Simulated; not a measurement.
Stepwise reaction of `C[O][GaH][O]C` with water, as a gas-phase model of exchange steps in deposition or etching. ΔE in kJ/mol; ΔG adds harmonic PBE0-D4 terms to CCSD(T)/CBS, at 1 bar.

Isolated molecules relaxed with PBE0-D4/def2-TZVP; ΔE leaves out vibrations. CCSD(T)/CBS is the MP2 limit (def2-TZVPP, def2-QZVPP) plus CCSD(T) − MP2 in def2-TZVPP, frozen cores. This one scheme is used for every species. Functionals use def2-TZVPP. B3LYP here is the variant with VWN-RPA as its local correlation; programs differ in this. For Ga outer-core shells are correlated without core-valence functions, which leaves a few kJ/mol of doubt a bond. Scalar relativity is left out up to krypton. Each species was taken in one conformer, which may not be the lowest.

| step | reaction | PBE-D4 | B3LYP-D4 | ωB97M-V | CCSD(T)/CBS | ΔG(500 K) |
| --- | --- | --- | --- | --- | --- | --- |
| 1 | `C[O][GaH][O]C` + H₂O → `C[O][GaH][OH]` + CH₃OH | -3.7 | -2.7 | -5.0 | -1.7 | -1.7 |

(1) Give the row of step 2, `C[O][GaH][OH]` + H₂O → `[OH][GaH][OH]` + CH₃OH. (An estimate is asked.)

(2) By hand: ΔE of the 2 steps together at CCSD(T)/CBS.

## Answers

(1) The calculation gave: 
```tsv
step	reaction	PBE-D4	B3LYP-D4	ωB97M-V	CCSD(T)/CBS	ΔG(500 K)
2	`C[O][GaH][OH]` + H₂O → `[OH][GaH][OH]` + CH₃OH	-4.0	-2.7	-5.0	-1.6	-3.1
```

(2) (-1.7) + (-1.6) = -3.3 kJ/mol, or -1.6 kJ/mol a step.

In ΔE the steps differ by no more than 0.1 kJ/mol. ΔG lies between -3.1 and -1.7 kJ/mol a step. PBE-D4 differs from CCSD(T)/CBS by -2.4 to -2.0 kJ/mol a step. Isolated molecules leave out the surface, adducts and barriers. Largest T1 diagnostic: 0.015.

Wall-clock times of runs on species here (3 to 12 atoms): PBE0-D4/def2-TZVPP single point (5 runs), 0.2 to 3.8 s each on 2 to 4 threads; PBE0-D4/def2-TZVP vibrational analysis (5 runs), 0.8 s to 3.3 min each on 2 to 4 threads, plus one NVIDIA H100 GPU for one of the runs. They ran on various AMD EPYC and Arm Neoverse processors (where recorded). Some hosts and some GPUs were shared with other jobs. The program was a development build.
